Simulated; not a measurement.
Born–Oppenheimer molecular dynamics of Cl$_{2}$H$_{2}$OSn (6 atoms, charge 0, multiplicity 1). It goes on from the last frame of an earlier run, with new velocities.

Computed with RKS PBE0-D4/def2-SVP.

* ensemble: NVT, Langevin thermostat
* time step: 0.5 fs
* steps asked: 100
* set temperature: 1000 K
* friction: 0.01 /fs
* masses: H 10 u
* seed: 918711

First frame:

```xyz
6
Properties=species:S:1:pos:R:3
Sn 0.068 -0.085 -0.052
Cl -0.126 0.001 2.259
H 1.608 -0.224 -0.723
O -0.787 1.545 -0.670
H -1.571 1.746 -0.190
Cl -1.214 -1.814 -0.909
```

Question: What does the run give?

Answer: All steps were run.

```yaml
steps_done: 100
time_covered: 50 fs
mean_temperature_over_the_second_half: 629 K
spread_of_the_potential_energy_over_the_second_half: 8.0 meV per atom
mean_potential_energy_of_the_second_half_above_the_start: 61.4 meV per atom
```

The mean temperature of the second half is 37 % below the set value. A run of 0.05 ps of so small a system gives no equilibrium averages.

Question: What happens to the structure?

Answer: The same pairs are bonded in the first frame and the last. Pairs count as bonded within 1.25 times the sum of covalent radii (0.12 Å more for H–H). The details hang on the random start.

Question: How do temperature and energy run in time?

Answer: 
| time (fs) | T (K) | potential energy less start (eV) |
| --- | --- | --- |
| 0 | 833 | 0.000 |
| 1.5 | 856 | 0.013 |
| 3 | 878 | 0.049 |
| 4.5 | 940 | 0.110 |
| 6 | 830 | 0.197 |
| 7.5 | 693 | 0.284 |
| 9 | 669 | 0.344 |
| 10.5 | 639 | 0.368 |
| 12 | 619 | 0.373 |
| 13.5 | 692 | 0.373 |
| 15 | 638 | 0.365 |
| 16.5 | 653 | 0.355 |
| 18 | 660 | 0.342 |
| 19.5 | 613 | 0.333 |
| 21 | 649 | 0.320 |
| 22.5 | 694 | 0.313 |
| 24 | 638 | 0.310 |
| 25.5 | 737 | 0.316 |
| 27 | 693 | 0.331 |
| 28.5 | 692 | 0.351 |
| 30 | 626 | 0.371 |
| 31.5 | 520 | 0.392 |
| 33 | 530 | 0.416 |
| 34.5 | 493 | 0.433 |
| 36 | 494 | 0.445 |
| 37.5 | 556 | 0.443 |
| 39 | 624 | 0.422 |
| 40.5 | 584 | 0.393 |
| 42 | 592 | 0.364 |
| 43.5 | 685 | 0.335 |
| 45 | 609 | 0.314 |
| 46.5 | 739 | 0.307 |
| 48 | 699 | 0.310 |
| 49.5 | 813 | 0.324 |

Run time: 7.6 min on 1 thread of Intel(R) Xeon(R) Platinum 8259CL CPU @ 2.50GHz (Skylake/Cascade Lake), with other jobs on the host, peak memory 0.21 GiB.
